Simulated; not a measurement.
All-electron atom: Rg in [Rn] 5f14 6d10 7s1 (a chosen configuration; the ground configuration is not known). Calculated with a radial shooting solver on a logarithmic mesh with Libxc functionals: Dirac Kohn-Sham, Wu-Cohen GGA, spin-unpolarised, spherical densities, point nucleus.

Normalised radial functions P(r) = r R(r) (large component), r in bohr:

```
   r/bohr * 6p1/2 (the largest magnitude, 1.14, reaches the edge; | marks zero)
 0.000862                             |*
 0.001187                             |*
 0.001648                             | *
 0.002269                             | *
  0.00315                             | *
 0.004339                             |  *
 0.006023                             |   *
 0.008294                             |    *
  0.01151                             |     *
  0.01586                             |     *
  0.02201                             |    *
  0.03031                             | *
  0.04208                           * |
  0.05795                      *      |
  0.08044                     *       |
   0.1108                             *
   0.1538                             |         *
   0.2118                             |       *
    0.294                     *       |
   0.4049             *               |
   0.5575                             |*
    0.774                             |                       *
    1.066                             |                          *
     1.48                             |              *
    2.038                             |   *
    2.829                             |*
    3.895                             *
    5.407                             *
    7.447                             *
    10.34                             *
```

6p1/2: eigenvalue -88.368 eV, 4 radial nodes at r = 0.0363, 0.111, 0.255, 0.550 bohr, <r> = 1.02 bohr, 90 % of the charge inside 1.45 bohr.

Time and hardware: the calculation behind this took 0.35 s (wall time) on one thread (processor not recorded).
